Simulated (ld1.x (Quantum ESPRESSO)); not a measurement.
PBE TM dataset for holmium (Ho), scalar-relativistic all-electron reference.

```
Element                 : holmium (Ho)
Generator               : ld1.x (Quantum ESPRESSO) 7.5
Type                    : norm-conserving Troullier–Martins (Kleinman–Bylander form)
Functional              : PBE
Relativity              : scalar-relativistic
Frozen core             : [Xe]
Valence charge          : 13
Reference configuration : 4f11 5d0.5 6s1.5 6p0
Partial waves           : 6p (bound, empty): rc 1.45 bohr; 5d (bound): rc 3.20 bohr; 4f (bound): rc 0.65 bohr; 6s (bound): rc 2.55 bohr
Local potential         : the s channel
Core correction         : Bessel-smoothed model core, default radius (core density twice the valence density)
```

All-electron outer shells of the reference configuration (PBE, scalar-relativistic, ld1.x):

| shell | level (eV) | outermost node (bohr) | outermost maximum (bohr) |
| --- | --- | --- | --- |
| 5s | -49.97 | 0.61 | 1.14 |
| 5p | -25.50 | 0.66 | 1.29 |
| 6s | -3.69 | 1.55 | 3.43 |
| 4f | -2.78 | – | 0.53 |
| 6p | -1.14 | 1.90 | 4.87 |
| 5d | -0.90 | 0.75 | 2.16 |

Problem. Is a potential produced?

Solution. No. ld1.x (Quantum ESPRESSO) 7.5 stopped with "run_pseudo: Errors in PS-KS equation": the pseudo-atom solver did not find the valence states with the expected number of nodes, which is the usual sign of a ghost state. The 6p radius of 1.45 bohr lies inside the outermost node of the all-electron wave at 1.90 bohr.

The calculation behind this lasted 0.54 s of wall time on one thread (processor not recorded).
